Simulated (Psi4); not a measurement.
CH$_{3}$ (SMILES [CH3-]), charge -1, singlet, geometry from GFN2-xTB (a gas-phase anion, which may not be bound at this level).

Here is a job for Psi4.
```
memory 2 GB

molecule mol {
-1 1
  C     0.094435    0.098442    0.100706
  H    -0.627209   -0.621425    0.624633
  H     0.663992   -0.608499   -0.598808
  H    -0.603395    0.639270   -0.630059
}

set basis 6-31g
set reference rhf
set freeze_core true

energy('ccsd(t)')
print_variables()
```

Task: What does this run give for the nuclear repulsion energy, coupled-cluster correlation energy (without the perturbative part), number of basis functions, MP2 correlation energy?

Result: 
nuclear repulsion energy: 9.2036 Eh
coupled-cluster correlation energy (without the perturbative part): -0.1140 Eh
number of basis functions: 15
MP2 correlation energy: -0.0968 Eh

A gas-phase anion may not be bound at this level; its values then depend on the basis.
